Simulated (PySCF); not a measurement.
C4H7 (SMILES [CH2]C(=C)C), doublet, at a GFN2-xTB geometry.

Here is a job for PySCF.
```python
from pyscf import gto, scf, dft

mol = gto.M(
    atom='''
C    -0.387141    1.284325   -0.480412
C     0.061205    0.067531   -0.019894
C     1.403337   -0.231442    0.050073
C    -0.941009   -0.974837    0.399012
H    -1.435540    1.514871   -0.533323
H     0.302468    2.043441   -0.803212
H     1.748844   -1.183062    0.410879
H     2.147584    0.481201   -0.256528
H    -1.873155   -0.513627    0.714517
H    -1.156066   -1.636763   -0.439712
H    -0.552487   -1.579519    1.214704
''',
    basis='def2-tzvpd',
    charge=0,
    spin=1,
    verbose=5,
)

mf = dft.UKS(mol)
mf.xc = 'tpss'
mf = mf.density_fit(auxbasis='def2-universal-jkfit')
mf.kernel()
```

### Question
Give the nuclear repulsion energy at the level DF-TPSS/def2-TZVPD (PySCF).

### Answer
113.3547 Eh

### Question
What is the computed dipole moment (DF-TPSS/def2-TZVPD)?

### Answer
0.30 D

### Question
Give the HOMO energy at the level DF-TPSS/def2-TZVPD.

### Answer
-4.65 eV

### Question
Predict the number of basis functions from DF-TPSS/def2-TZVPD.

### Answer
211

### Question
Estimate the Mulliken (on the basis functions themselves) charges in atom order that DF-TPSS/def2-TZVPD returns for this input.

### Answer
C1 -0.90, C2 1.01, C3 -0.89, C4 -0.98, H5 0.25, H6 0.23, H7 0.25, H8 0.23, H9 0.29, H10 0.23, H11 0.29

Mulliken charges are unreliable in a basis with diffuse functions such as this one: the large values on the carbons come from how the basis functions are shared out among atoms, not from a real charge separation.

These values belong to the state on which the SCF converged, which isn't shown to be the lowest.
